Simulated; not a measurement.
A nudged elastic band was laid between two geometries of CH5F2NOSi (11 atoms, charge 0, multiplicity 1).

Computed with RKS PBE0-D4/def2-SVP.

```yaml
movable_images: 9
climbing_image: yes
spring: 5.0 eV/Å²
optimiser: quadratic models (default)
start_path: through a guess of the saddle point
force_threshold: 0.05 eV/Å
iteration_limit: 43
end_points: relaxed
```

First end point:

```xyz
11
Properties=species:S:1:pos:R:3
N -0.223 -1.596 0.129
C 0.620 -0.561 0.542
F 1.889 -0.555 -0.092
Si -0.152 1.113 0.133
O -0.839 0.887 -1.351
F -1.293 1.479 1.229
H -0.514 -1.517 -0.842
H 0.130 -2.529 0.327
H 0.832 -0.662 1.621
H 0.812 2.241 0.151
H -1.198 1.641 -1.826
```

Last end point:

```xyz
11
Properties=species:S:1:pos:R:3
N 0.210 -1.494 0.599
C 0.950 -0.273 0.238
F 2.000 -0.672 -0.568
Si -0.127 1.117 -0.113
O -0.803 1.295 -1.628
F -1.378 0.708 0.909
H -0.060 -2.115 -0.191
H -0.653 -1.161 1.055
H 0.715 -2.091 1.269
H 0.363 2.462 0.294
H -1.151 2.167 -1.844
```

(1) Which bonds break or form, and what moves?

(2) What energy profile does the band end with?

(3) What is the geometry of the highest image?

Answers

(1) Bonds broken: C2–H9. Bonds formed: N1–H9.

(2) The run converged. The highest image is number 7 of 0 to 10, 85.9 kcal/mol above the first end and 25.3 kcal/mol above the last; the last end lies 60.6 kcal/mol above the first. Neighbouring images differ by up to 1.9 eV, so the band resolves the path poorly. A vibrational analysis at the climbing image gives one clearly imaginary mode, 1510i cm⁻¹: a first-order saddle point. The orbitals stay closed-shell, which can raise the energy where a bond breaks towards radicals; this wasn't checked here.

```csv
image,path coordinate (Å),energy (kcal/mol),C2–H9 (Å),N1–H9 (Å)
0,0.00,0.0,1.10,2.05
1,0.58,1.5,1.10,2.04
2,1.15,4.7,1.10,2.05
3,1.73,6.4,1.11,2.05
4,2.30,8.8,1.11,2.07
5,2.88,12.3,1.11,2.04
6,3.46,42.7,1.11,1.65
7,4.03,85.9,1.42,1.13
8,4.45,72.4,1.82,1.01
9,4.86,61.6,2.09,1.03
10,5.28,60.6,2.10,1.03
```

(3) 
```xyz
11
Properties=species:S:1:pos:R:3
N 0.089 -1.656 0.549
C 0.947 -0.319 0.273
F 1.819 -0.675 -0.727
Si -0.153 1.124 -0.012
O -0.732 1.288 -1.555
F -1.419 0.738 0.965
H 0.194 -2.343 -0.198
H -0.874 -1.446 0.815
H 0.895 -1.335 1.270
H 0.385 2.425 0.461
H -1.086 2.142 -1.821
```

Run time: 7.7 min on 2 threads of Arm Neoverse V2, with other jobs on the host, peak memory 0.26 GiB.
